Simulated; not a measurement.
The numbers below are computed, except where a source is named.
Kinetic energies: the exact non-interacting value of the Kohn-Sham orbitals and orbital-free approximations, in hartree. Species: Mc [Rn] 5f14 6d10 7s2 7p3; Yb [Xe] 4f14 6s2. Level of theory: non-relativistic Kohn-Sham, PBE, spin-polarised, spherical densities, point nucleus (a radial shooting solver on a logarithmic mesh with Libxc functionals). Every spin shell is full or empty, so the densities are truly spherical. Functionals are evaluated on that one density, not self-consistently.

functional           Mc       Yb
exact           43582.6  13391.6
Thomas-Fermi      41795    12737
von Weizsacker    13650   4966.0
TF + vW           55445    17703
Perdew 92         43314    13289
Pearson           43261    13265
LKT               49636    15627
DePristo-Kress    43493    13357
Ernzerhof         43386    13319

Time and hardware: of two timed runs behind this, the shorter took 0.46 s of wall time and the longer 0.56 s, on one thread (processor not recorded).
